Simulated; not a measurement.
Reactions of `[NH2][In]([F])[SH]`.

Computed with an electronic-structure code on PBE0-D4/def2-TZVP structures; ΔE is electronic, products minus reactants. CCSD(T)/CBS adds triple-zeta CCSD(T) − MP2 to the extrapolated MP2 energy (def2 sets, frozen cores). This one scheme is used for every species. Functionals use def2-TZVPP. def2 core potentials past Kr. For Br, In outer-core shells are correlated without core-valence functions, which leaves a few kJ/mol of doubt a bond. Scalar relativity is left out up to krypton. Each species was taken in one conformer, which may not be the lowest.

| reaction | CCSD(T)/CBS(def2) (kJ/mol) |
| --- | --- |
| `[NH2][In]([F])[SH]` + `CNC` → `C[N](C)[In]([F])[SH]` + NH₃ | -1 |
| `[NH2][In]([F])[SH]` + H₂O → `[NH2][In]([OH])[SH]` + H–F | ? |
| `[NH2][In]([F])[SH]` + H–F → `[NH2][In]([F])[F]` + H₂S | 44 |
| `[NH2][In]([F])[SH]` + HBr → `[NH2][In]([SH])[Br]` + H–F | -80 |

(1) Fill in the missing values. (An estimate is asked.)

Largest T1 diagnostic: 0.016, for `[NH2][In]([F])[F]`.

## Answers

(1) Computed: `[NH2][In]([F])[SH]` + H₂O → `[NH2][In]([OH])[SH]` + H–F: +34.0 kJ/mol.

Wall times of runs on species here: PBE0-D4/def2-TZVP relaxation (11 runs), 0.6 to 46 s each. They ran on 2 to 4 threads of various AMD EPYC and Arm Neoverse processors (where recorded), plus one NVIDIA H100 GPU for one of the runs. Some shared hosts and GPUs; development build.
